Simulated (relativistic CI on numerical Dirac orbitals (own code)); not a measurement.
**Forbidden lines of Th55+**

These numbers are calculated, not measured: Dirac-Coulomb-Breit CI, orbitals from a KLI potential per configuration, QED by a radiative potential, unscaled Slater integrals (own radial code, finite nucleus).

Configuration list (outside the closed core [Ar] 3d10): 4s²4p⁵, 4s4p⁶, 4s²4p⁴4d, 4s²4p⁴4f, 4s4p⁵4d, 4s4p⁵4f, 4s²4p³4d4f, 4p⁶4d, 4s4p⁴4d², 4p⁶4f, 4s4p⁴4f², 4p⁵4d², 4p⁴4d³, 4p⁴4d²4f. Double excitations out of closed p, d and f shells are left out; levels of such configurations are missing from the list, as are those of other unlisted configurations, and high levels can miss mixing partners.

```tsv
λ vac (nm)	Lower	Upper	Type	A (s⁻¹)	gf	Branching (%)
1.7319	4s²4p⁴4d ²F7/2 [5]	4s4p⁴4d² ²H11/2 [195]	E2	1.03e+09	5.54e-04	n/a
1.8903	4s²4p⁴4d ²F7/2 [5]	4s4p⁴4d² ²G7/2 [160]	E2	5.66e+08	2.42e-04	n/a
1.9025	4s²4p⁴4d ²D3/2 [6]	4s4p⁴4d² ⁴P1/2 [161]	E2	7.09e+08	7.69e-05	n/a
1.9383	4s²4p⁴4d ²D3/2 [6]	4s4p⁴4d² ⁴F5/2 [157]	E2	7.49e+08	2.53e-04	n/a
1.9597	4s²4p⁴4d ⁴D5/2 [3]	4s4p⁴4d² ⁴F9/2 [150]	E2	4.02e+08	2.32e-04	n/a
1.9607	4s²4p⁴4d ²F7/2 [7]	4s4p⁴4d² ⁴G11/2 [169]	E2	6.63e+08	4.58e-04	n/a
1.9635	4s²4p⁴4d ⁴F9/2 [8]	4s4p⁴4d² ⁴H13/2 [170]	E2	5.82e+08	4.71e-04	n/a
1.9668	4s²4p⁴4d ⁴D3/2 [2]	4s4p⁴4d² ⁴F7/2 [146]	E2	3.91e+08	1.81e-04	n/a
1.9671	4s²4p⁴4d ²F7/2 [5]	4s4p⁴4d² ⁴F9/2 [150]	E2	6.46e+08	3.75e-04	n/a
2.2669	4s²4p⁴4d ²D3/2 [6]	4s²4p³4d4f ²P1/2 [88]	E2	3.74e+08	5.77e-05	n/a
4.3871	4s²4p⁴4d ⁴D7/2 [27]	4s²4p⁴4d ²D5/2 [117]	M1	1.49e+08	2.58e-04	3.8
4.4225	4s²4p⁴4d ⁴F9/2 [8]	4s²4p⁴4d ²F7/2 [36]	M1	6.07e+07	1.42e-04	50.2
4.5458	4s²4p⁴4d ²F7/2 [7]	4s²4p⁴4d ²F5/2 [29]	M1	1.11e+08	2.05e-04	34.5
4.5610	4s²4p⁴4d ⁴F9/2 [8]	4s²4p⁴4d ²G9/2 [30]	M1	7.09e+07	2.21e-04	66.4
4.6083	4s²4p⁵ ²P°3/2 [1]	4s²4p⁵ ²P°1/2 [10]	M1	1.73e+08	1.10e-04	79.8
4.6177	4s²4p⁴4d ²F7/2 [5]	4s²4p⁴4d ²G7/2 [18]	M1	7.29e+07	1.87e-04	69.9
4.6808	4s²4p⁴4d ²F7/2 [7]	4s²4p⁴4d ⁴D7/2 [27]	M1	5.20e+07	1.37e-04	27.3
4.7107	4s²4p⁴4d ⁴F9/2 [8]	4s²4p⁴4d ⁴D7/2 [27]	M1	6.88e+07	1.83e-04	36.1
4.8919	4s²4p⁴4d ²D5/2 [11]	4s²4p⁴4d ²F5/2 [29]	M1	6.14e+07	1.32e-04	19.2
5.3216	4s²4p⁴4d ²D5/2 [13]	4s²4p⁴4d ⁴D7/2 [27]	M1	4.55e+07	1.54e-04	23.8
```

Terms are leading LS components. Brackets give the number of a level in order of energy, since labels repeat. The list gives strong lines, with weight on those to low levels, among the lowest 200 of 2463 levels, so that lines to higher ones, which can be the strongest, are missing. Levels whose partners in the same complex of configurations lie outside the list can be far off, and so can their lines. Rates are taken at the computed energies, electric ones in the length gauge.

At this charge energies of transitions that change n are usually good to better than 1 %, and those within a shell (Δn = 0) to a few per cent.

LS names give the leading component of a level, which can be under half, so a name can repeat, a term be missing and a line seem to break the LS rules.

Timing: the run behind this took 1.2 s of wall time on one thread of Intel Xeon 6975P-C (Granite Rapids). The host was shared with other jobs.
